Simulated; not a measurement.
Values are calculated unless marked as measured or tabulated.
All-electron atom: V3+ in [Ar] 3d(up 2, down 0).

Code: a radial shooting solver on a logarithmic mesh with Libxc functionals. Model: scalar-relativistic Kohn-Sham, PBE, spin-polarised, spherical densities, finite nucleus; Fermi nuclear charge, rms radius 3.6002 fm.

Energy parts (eV):
total: -25773.826
kinetic: 26014.709
electron-nucleus: -60667.346
Hartree: 10083.985
exchange-correlation: -1205.174

Orbitals (lengths in bohr, moments of r in powers of bohr; <r^-3> diverges for s and p1/2; r(90%) holds 90 % of the orbital's charge):
orbital,occ.,eigenvalue (eV),r(90%),<1/r>,<r^-3>
1s up,1,-5399.077,0.119,22.84,-
1s down,1,-5399.091,0.119,22.84,-
2s up,1,-637.8328,0.479,4.797,-
2s down,1,-637.0167,0.478,4.801,-
2p up,3,-538.2289,0.451,4.698,310.3
2p down,3,-537.6026,0.450,4.703,310.9
3s up,1,-104.7643,1.40,1.503,-
3s down,1,-102.4671,1.40,1.501,-
3p up,3,-78.2496,1.52,1.379,38.21
3p down,3,-75.9913,1.52,1.375,37.95
3d up,2,-37.8653,1.94,1.093,3.247
3d down,0,-35.7212,1.98,1.083,3.196

The highest occupied level is 3d up at -37.865 eV. Spin moment in Bohr magnetons: 2. Summed over all electrons, <r^2> = 13.16 bohr^2, which gives a Langevin (diamagnetic) susceptibility term of -10.4 x 10^-6 cm^3/mol. The spin density at the nucleus is -0.5426 e/bohr^3 (1s -0.0024, 2s -0.8041, 3s 0.2639).

Time and hardware: the calculation behind this took 0.13 s of wall time on one thread (processor not recorded).
